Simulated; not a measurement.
Geometry optimisation, DFT PBE-D3(BJ), scalar-relativistic, plane waves, PAW.

input.yaml

```yaml
accuracy: low
crystal:
  lattice:
    - [7.67918, 0.0, 0.0]
    - [3.83959, 6.650365, 0.0]
    - [0.0, 0.0, 18.578765]
  atoms:
    - { symbol: H, position: [0.1666667, 0.1666667, 0.0538249] }
    - { symbol: H, position: [0.6666667, 0.1666667, 0.0538249] }
    - { symbol: H, position: [0.1666667, 0.6666667, 0.0538249] }
    - { symbol: H, position: [0.6666667, 0.6666667, 0.0538249] }
    - { symbol: Si, position: [0.1666667, 0.1666667, 0.1345622] }
    - { symbol: Si, position: [0.6666667, 0.1666667, 0.1345622] }
    - { symbol: Si, position: [0.1666667, 0.6666667, 0.1345622] }
    - { symbol: Si, position: [0.6666667, 0.6666667, 0.1345622] }
    - { symbol: Si, position: [-0.1666667, 0.3333333, 0.1767476] }
    - { symbol: Si, position: [0.3333333, 0.3333333, 0.1767476] }
    - { symbol: Si, position: [-0.1666667, 0.8333333, 0.1767476] }
    - { symbol: Si, position: [0.3333333, 0.8333333, 0.1767476] }
    - { symbol: Si, position: [-0.1666667, 0.3333333, 0.3033039] }
    - { symbol: Si, position: [0.3333333, 0.3333333, 0.3033039] }
    - { symbol: Si, position: [-0.1666667, 0.8333333, 0.3033039] }
    - { symbol: Si, position: [0.3333333, 0.8333333, 0.3033039] }
    - { symbol: Si, position: [0.0, 0.0, 0.3454893] }
    - { symbol: Si, position: [0.5, 0.0, 0.3454893] }
    - { symbol: Si, position: [0.0, 0.5, 0.3454893] }
    - { symbol: Si, position: [0.5, 0.5, 0.3454893] }
    - { symbol: Cl, position: [0.5, 0.0, 0.4617511] }
    - { symbol: Cl, position: [0.0, 0.5, 0.4617511] }
    - { symbol: Cl, position: [0.5, 0.5, 0.4617511] }
basis:
  ecutwfc: 420.0
kpoints:
  mp_grid: { grid: [2, 2, 1] }
hamiltonian:
  xc: pbe
  dispersion: d3bj
  pseudopotentials: { kind: paw, paw: { folder: soft_1 } }
scf:
  occupations: { method: fermi_dirac, width: 0.02 }
  lower_state_search: "off"
relax:
  f_tol: 0.08
  max_steps: 25
  adjacent_minimum: "off"
  constraints: [{ sites: [0, 1, 2, 3, 4, 5, 6, 7] }]
```

Launched with:

```bash
$ dft run input.yaml --threads 1 --pin off --max-ram 3072MiB --backend cpu --events-out ev --progress --plain --runs-dir out
```

Where does it end, and by what steps?

The forces met the threshold. Limits of this set-up: thin slab, slab without dipole correction, odd electron count without spin, low accuracy level. After 3 steps the energy has fallen by 0.197 eV; Cl21 moved furthest, 0.14 Å.

| step | energy less start (eV) | largest force component (eV/Å) | accepted |
| --- | --- | --- | --- |
| 0 | 0.0000 | 1.171 | yes |
| 1 | -0.1757 | 0.447 | yes |
| 2 | -0.1944 | 0.083 | yes |
| 3 | -0.1969 | 0.052 | yes |

```xyz
23
Lattice="7.6792 0.0000 0.0000 3.8396 6.6504 0.0000 0.0000 0.0000 18.5788" Properties=species:S:1:pos:R:3
H 1.920 1.108 1.000
H 5.759 1.108 1.000
H 3.840 4.434 1.000
H 7.679 4.434 1.000
Si 1.920 1.108 2.500
Si 5.759 1.108 2.500
Si 3.840 4.434 2.500
Si 7.679 4.434 2.500
Si 0.000 2.217 3.258
Si 3.840 2.217 3.253
Si 1.919 5.542 3.258
Si 5.760 5.542 3.258
Si 0.000 2.214 5.610
Si 3.840 2.217 5.600
Si 1.922 5.543 5.610
Si 5.757 5.543 5.610
Si 0.000 0.000 6.311
Si 3.840 0.001 6.364
Si 1.921 3.325 6.364
Si 5.759 3.325 6.364
Cl 3.840 0.005 8.443
Cl 1.924 3.323 8.443
Cl 5.755 3.323 8.443
```

The run took 31 s on 1 thread of Arm Neoverse V2, on a shared host, peak memory 0.93 GiB.
